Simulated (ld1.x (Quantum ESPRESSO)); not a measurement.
**Transferability test, TM potential for Po (Z = 84)**

* Element: Po
* Generator: ld1.x (Quantum ESPRESSO) 7.5
* Type: norm-conserving Troullier–Martins (Kleinman–Bylander form)
* Functional: BLYP
* Relativity: scalar-relativistic
* Frozen core: [Xe] 4f14
* Valence charge: 16
* Reference configuration: 5d10 6s2 6p4
* Partial waves: 6p (bound): rc 1.80 bohr; 5d (bound): rc 1.20 bohr; 6s (bound): rc 1.85 bohr
* Local potential: the s channel
* Core correction: Bessel-smoothed model core inside 0.75 bohr

Energies are relative to the spin-unpolarised reference configuration 5d10 6s2 6p4; without spin polarisation the order of configurations can differ from experiment. The frozen-core shift is the all-electron ΔE with the core orbitals held at their reference shape minus the fully relaxed ΔE.

```json
{"valence configuration": "5d10 6s2 6p3", "charge": "+1", "ΔE all-electron (eV)": "9.081", "error AE − PS (meV)": "-2.4", "frozen-core shift (meV)": "+3.8"}
{"valence configuration": "5d10 6s2 6p2", "charge": "+2", "ΔE all-electron (eV)": "25.990", "error AE − PS (meV)": "-4.9", "frozen-core shift (meV)": "+12"}
{"valence configuration": "5d10 6s2 6p1", "charge": "+3", "ΔE all-electron (eV)": "51.487", "error AE − PS (meV)": "-13", "frozen-core shift (meV)": "+25"}
{"valence configuration": "5d9 6s2 6p4", "charge": "+1", "ΔE all-electron (eV)": "39.485", "error AE − PS (meV)": "-157", "frozen-core shift (meV)": "+86"}
{"valence configuration": "5d9 6s2 6p5", "charge": "0", "ΔE all-electron (eV)": "29.278", "error AE − PS (meV)": "-192", "frozen-core shift (meV)": "+77"}
{"valence configuration": "5d10 6s2 6p0", "charge": "+4", "ΔE all-electron (eV)": "86.179", "error AE − PS (meV)": "-41", "frozen-core shift (meV)": "+48"}
{"valence configuration": "5d10 6s2 6p4.3", "charge": "-0.3", "ΔE all-electron (eV)": "-1.343", "error AE − PS (meV)": "+0.8", "frozen-core shift (meV)": "-0.5"}
```

Levels in the configuration 5d10 6s2 6p4.3:

```
level  all-electron (eV)  pseudo (eV)
   5d            -30.730      -30.739
   6s            -14.624      -14.626
   6p             -3.492       -3.493
```

A variational frozen-core shift is positive and of second order in the change. This column holds negative values, so the frozen-core run of ld1.x carries numerical noise or an error of first order here, and the column gives no more than the rough size of the effect.

The calculation behind this took 3.9 s (wall time) on one thread (processor not recorded).
